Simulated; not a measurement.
Results of a calculation; reference values are marked as such.
The thorium ion Th2+, configuration [Rn] 5f1 6d1 (the NIST ground configuration).

Level of theory: scalar-relativistic Kohn-Sham, LDA (Slater exchange, Perdew-Wang correlation), spin-polarised, spherical densities, finite nucleus; open shells are filled with parallel spins first (spin-orbit coupling, left out, can overturn this in heavy ions); Fermi nuclear charge, rms radius 5.7848 fm (a radial shooting solver on a logarithmic mesh with Libxc functionals).

Energy parts (eV):
part                       energy
total                  -718911.09
kinetic                 836778.43
electron-nucleus      -1811593.88
Hartree                 267876.33
exchange-correlation    -11971.97

Orbitals (lengths in bohr, moments of r in powers of bohr; <r^-3> diverges for s and p1/2):
orbital  occ.  eigenvalue (eV)  <r^-3>       <r^4>
1s down     1        -109837.1       -   2.206e-07
1s up       1        -109837.1       -   2.206e-07
2s up       1        -20378.69       -  0.00003054
2s down     1        -20378.67       -  0.00003054
2p up       3        -17075.57   43250  0.00002716
2p down     3        -17075.56   43250  0.00002716
3s up       1        -5113.763       -    0.001080
3s down     1        -5113.691       -    0.001080
3p up       3        -4191.002   10400    0.001266
3p down     3        -4190.928   10400    0.001266
3d up       5        -3358.753    1179   0.0009748
3d down     5        -3358.690    1179   0.0009747
4s up       1        -1291.035       -     0.02216
4s down     1        -1290.972       -     0.02216
4p up       3        -989.0838    2701     0.03048
4p down     3        -989.0253    2701     0.03048
4d up       5        -674.8279   277.7     0.03871
4d down     5        -674.7637   277.7     0.03870
4f up       7        -338.1003   61.18     0.04691
4f down     7        -338.0145   61.18     0.04688
5s up       1        -291.4849       -      0.4161
5s down     1        -291.2033       -      0.4154
5p up       3        -199.2154   620.6      0.6889
5p down     3        -198.8555   621.5      0.6873
5d up       5         -99.9234   50.76       1.492
5d down     5         -99.4606   50.90       1.485
6s up       1         -56.5170       -       10.28
6s down     1         -55.8056       -       10.21
6p up       3         -34.5141   99.89       24.13
6p down     3         -33.7309   100.4       24.00
6d up       1         -14.2933   4.556       133.4
5f up       1         -14.2557   4.054       25.33
5f down     0         -13.5567   4.108       25.26
6d down     0         -13.4882   4.498       141.4

The highest occupied level is 5f up at -14.256 eV. The density falls to 0.001 e/bohr^3 at r = 4.13 bohr. The spin density at the nucleus is -10.822 e/bohr^3 (1s -0.030, 2s -0.444, 3s -1.106, 4s 0.981, 5s -6.116, 6s -4.107). The electron density at the nucleus is 5.702e+06 e/bohr^3 (large components only). For comparison, the ionisation energy in NIST's Atomic Spectra Database is 18.32 eV (semi-empirical). In exact Kohn-Sham theory the highest level is minus the ionisation energy, but local and semilocal functionals leave it too shallow, through self-interaction and a potential that decays too fast; potentials with the right tail come closer. Summed over all electrons, <r^2> = 62.74 bohr^2, which gives a Langevin (diamagnetic) susceptibility term of -49.7 x 10^-6 cm^3/mol.

Time and hardware: the calculation behind this took 0.43 s (wall time) on one thread (processor not recorded).
